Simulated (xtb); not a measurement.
xtb input (GFN2-xTB):

```bash
xtb mol.xyz --gfn 2 --ohess tight --chrg 0 --uhf 1
```
mol.xyz:
```
4

C     -0.22889500    -0.13367654    -0.27922392
F     -0.74205365    -0.74838291     0.79433640
F     -0.70110619     1.13059426    -0.27556169
Br     1.66114400    -0.23747075    -0.23519322
```

End of the output:

```

    mode    ω/cm⁻¹     T·S(HO)/kcal·mol⁻¹    T·S(FR)/kcal·mol⁻¹   T·S(vib)
   ------------------------------------------------------------------------
       1    283.11    -0.45164 ( 99.90%)    -0.54280 (  0.10%)    -0.45172
   ------------------------------------------------------------------------

   temp. (K)  partition function   enthalpy   heat capacity  entropy
                                   cal/mol     cal/K/mol   cal/K/mol   J/K/mol
 298.15  VIB   2.06                  818.551      6.222      4.185
         ROT  0.100E+06              888.752      2.981     25.865
         INT  0.207E+06             1707.303      9.203     30.050
         TR   0.143E+28             1481.254      4.968     40.480
         TOT                        3188.5573    14.1709    70.5295   295.0952

       T/K    H(0)-H(T)+PV         H(T)/Eh          T*S/Eh         G(T)/Eh
   ------------------------------------------------------------------------
    298.15    0.508129E-02    0.140418E-01    0.335108E-01   -0.194690E-01
   ------------------------------------------------------------------------

         :::::::::::::::::::::::::::::::::::::::::::::::::::::
         ::                  THERMODYNAMIC                  ::
         :::::::::::::::::::::::::::::::::::::::::::::::::::::
         :: total free energy         -15.621640503881 Eh   ::
         ::.................................................::
         :: total energy              -15.602171465919 Eh   ::
         :: zero point energy           0.008960490162 Eh   ::
         :: G(RRHO) w/o ZPVE           -0.028429528125 Eh   ::
         :: G(RRHO) contrib.           -0.019469037962 Eh   ::
         :::::::::::::::::::::::::::::::::::::::::::::::::::::

optimized geometry written to: xtbopt.xyz

           -------------------------------------------------
          | TOTAL ENERGY              -15.602171465919 Eh   |
          | TOTAL ENTHALPY            -15.588129686293 Eh   |
          | TOTAL FREE ENERGY         -15.621640503881 Eh   |
          | GRADIENT NORM               0.000146656414 Eh/α |
          | HOMO-LUMO GAP               4.260312786467 eV   |
           -------------------------------------------------

------------------------------------------------------------------------
------------------------------------------------------------------------
 total:
 SCF:
 ANC optimizer:
 analytical hessian:
```
